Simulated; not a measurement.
Fl I, configuration [Rn] 5f14 6d10 7s2 7p2 (a chosen configuration; the ground configuration is not known). All-electron calculation, scalar-relativistic Kohn-Sham, r2SCAN, spin-polarised, spherical densities, finite nucleus; open shells are filled with parallel spins first (spin-orbit coupling, left out, can overturn this in heavy ions); meta-GGA in the generalised Kohn-Sham scheme; Fermi nuclear charge, rms radius 6.1 fm (estimated from 0.836 A^(1/3) + 0.57 fm). Program: a radial shooting solver on a logarithmic mesh with Libxc functionals.

Radial electron density D(r) = 4 pi r^2 rho(r):

| r (bohr) | D(r) (e/bohr) | spin D(r) |
|---|---|---|
| 0.001609 | 113.6 | -0.000445 |
| 0.002216 | 141.1 | -0.000465 |
| 0.003051 | 165.7 | -0.000361 |
| 0.004236 | 181.1 | 0.00000950 |
| 0.005833 | 180.6 | 0.000823 |
| 0.008097 | 165.3 | 0.00235 |
| 0.01115 | 151.2 | 0.00460 |
| 0.01548 | 164.0 | 0.00711 |
| 0.02132 | 208.6 | 0.00787 |
| 0.02936 | 240.7 | 0.00416 |
| 0.04075 | 214.5 | -0.00301 |
| 0.05612 | 190.5 | -0.00218 |
| 0.07791 | 232.2 | 0.00937 |
| 0.1073 | 218.4 | 0.00425 |
| 0.1478 | 164.2 | 0.000811 |
| 0.2051 | 188.7 | 0.0159 |
| 0.2825 | 128.1 | -0.00270 |
| 0.3921 | 76.88 | 0.0357 |
| 0.54 | 76.44 | -0.0149 |
| 0.7436 | 44.34 | 0.0688 |
| 1.032 | 25.07 | 0.0412 |
| 1.422 | 14.12 | -0.0969 |
| 1.973 | 6.146 | 0.367 |
| 2.718 | 2.259 | 0.764 |
| 3.773 | 0.7438 | 0.561 |
| 5.195 | 0.2107 | 0.202 |
| 7.155 | 0.03301 | 0.0329 |
| 9.932 | 0.001875 | 0.00187 |

D(r) has 5 maxima, at r = 0.00493, 0.0301, 0.0885, 0.207, 0.475 bohr, and minima at 0.0118, 0.0535, 0.150, 0.389 bohr, inside which lie 1.77, 10.43, 30.25, 62.61 electrons.

The calculation behind this took 0.42 s (wall time) on one thread (processor not recorded).
